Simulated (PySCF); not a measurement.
Choosing a molecule for a target property.

All species are isolated and taken at one optimised geometry, non-relativistic unless stated. Electronic properties by PySCF.

Dipoles, sizes and rotational constants follow the conformer. The torsions of the flexible species, by atom-mapped SMILES:
- `[CH3:1][C:2](=[O:3])[O:4][CH2:5][CH2:6][B:7]([F:8])[F:9]`: C1–C2–O4–C5 178°, C2–O4–C5–C6 -78°, O4–C5–C6–B7 -173°, C5–C6–B7–F8 -178°
- `[CH3:1][O:2][SiH2:3][NH:4][SiH3:5]`: C1–O2–Si3–N4 179°, O2–Si3–N4–Si5 84°
- `[CH3:1][N:2]([CH3:3])[BH:4][N:5]([CH3:6])[CH3:7]`: C1–N2–B4–N5 165°, N2–B4–N5–C6 -17°
- `[CH3:1][NH:2][SiH2:3][O:4][SiH3:5]`: C1–N2–Si3–O4 -80°, N2–Si3–O4–Si5 47°
- `[CH3:1][N:2]([SiH3:3])[SiH2:4][OH:5]`: C1–N2–Si4–O5 -93°, H–O5–Si4–N2 67°

(1) Wanted: electronic spatial extent ⟨r²⟩ about the centre of nuclear charge between 970 bohr² and 1030 bohr² (wB97X-D/def2-SVPD) and HOMO energy below -8 eV (wB97X-D/def2-SVPD), at PBE0-D3(BJ)/def2-SVP geometries. Which candidate meets both?
A. `CC(=O)OCCB(F)F`
B. `CN(C)BN(C)C`
C. `N(C)[SiH2]O[SiH3]`
D. `CO[SiH2]N[SiH3]`

(2) Wanted: smallest rotational constant between 1 GHz and 1.5 GHz (PBE0-D3(BJ)/def2-SVP) and vertical ionisation energy above 9.6 eV (ΔSCF wB97X-D/def2-SVPD), at PBE0-D3(BJ)/def2-SVP geometries. Which candidate meets both?
A. `CC(=O)OCCB(F)F`
B. `CN[SiH2]O[SiH3]`
C. `CN([SiH3])[SiH2]O`
D. `CO[SiH2]N[SiH3]`

## Answers

(1) D. Computed values:
```
          species  electronic spatial extent ⟨r²⟩ about the centre of nuclear charge  HOMO energy
N(C)[SiH2]O[SiH3]                                                          911 bohr²     -9.00 eV
  CO[SiH2]N[SiH3]                                                         1020 bohr²     -9.68 eV
      CN(C)BN(C)C                                                         1038 bohr²     -7.72 eV
   CC(=O)OCCB(F)F                                                         1734 bohr²    -10.17 eV
```

(2) D. Computed values:
```
          species  smallest rotational constant  vertical ionisation energy
   CC(=O)OCCB(F)F                     0.612 GHz                    10.56 eV
  CO[SiH2]N[SiH3]                     1.210 GHz                     9.90 eV
  CN[SiH2]O[SiH3]                     1.372 GHz                     9.28 eV
CN([SiH3])[SiH2]O                     1.592 GHz                     9.16 eV
```

Wall time of the runs: PBE0-D3(BJ)/def2-SVP geometry optimisation (4 runs, 14 to 16 atoms), 95 s to 6.3 min each; TDDFT wB97X-D/def2-SVPD (5 runs, 14 to 20 atoms), 37 s to 6.6 min each. They ran on one thread of various Arm Neoverse processors. This isn't a like-for-like benchmark. The hosts were shared with other jobs.
